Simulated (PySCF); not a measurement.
B(H)(Cl)2(MeCN) (C₂H₄BCl₂N), SMILES CC#N.ClBCl (of its parts, which are bonded in the computed structure), neutral, multiplicity 1. Atoms are numbered in the order given.

```xyz
10

B      0.7045     0.6118     0.0000
H      0.8139     1.8159     0.0000
Cl     1.3259    -0.1673    -1.5555
Cl     1.3259    -0.1673     1.5555
C     -3.3934    -0.2044     0.0000
C     -1.9746     0.0980     0.0000
N     -0.8487     0.3289     0.0000
H     -3.6461    -0.7898     0.8971
H     -3.9757     0.7292     0.0000
H     -3.6461    -0.7898    -0.8971
```

Geometry optimised at B3LYP-D3(BJ)/def2-SVP. The structure was generated by enumeration; whether it is a known compound was not checked.

All values below come from M06-2X/def2-TZVP (PySCF).

ESP charges are fitted to the potential on shells at 1.4 to 2.0 van der Waals radii. Atomic charges (e):

```csv
atom,ESP fit,Löwdin,meta-Löwdin,Mulliken,IAO
B1,0.03,…,-0.04,0.01,-0.02
H2,0.01,0.06,0.01,0.00,0.01
Cl3,-0.21,0.37,-0.22,-0.24,-0.22
Cl4,-0.21,0.37,-0.22,-0.24,-0.22
C5,-0.63,-0.23,-0.35,-0.42,-0.45
C6,0.58,…,0.25,0.03,0.28
N7,-0.28,0.39,0.04,0.25,0.00
H8,0.24,…,0.18,0.20,0.21
H9,0.24,…,0.18,0.20,0.21
H10,0.24,…,0.18,0.20,0.21
```

### Question
Some entries are withheld; supply them. (Estimate from the structure and the level; the computed values follow.)

### Answer

- B1, Löwdin: -1.45
- C6, Löwdin: -0.01
- H8, Löwdin: 0.17
- H9, Löwdin: 0.17
- H10, Löwdin: 0.17

### Question
Give the Mayer and Wiberg (Löwdin basis) orders of the bonds. (Estimate from the structure and the level; the computed values follow.)

### Answer

```json
[
 {"bond": "B1–H2", "Mayer": "0.98", "Wiberg": "0.89"},
 {"bond": "B1–Cl3", "Mayer": "1.12", "Wiberg": "1.90"},
 {"bond": "B1–Cl4", "Mayer": "1.12", "Wiberg": "1.90"},
 {"bond": "C5–C6", "Mayer": "0.91", "Wiberg": "1.39"},
 {"bond": "B1–N7", "Mayer": "0.73", "Wiberg": "1.09"},
 {"bond": "C6–N7", "Mayer": "2.80", "Wiberg": "2.85"},
 {"bond": "C5–H8", "Mayer": "0.95", "Wiberg": "0.86"},
 {"bond": "C5–H9", "Mayer": "0.95", "Wiberg": "0.86"},
 {"bond": "C5–H10", "Mayer": "0.95", "Wiberg": "0.86"}
]
```
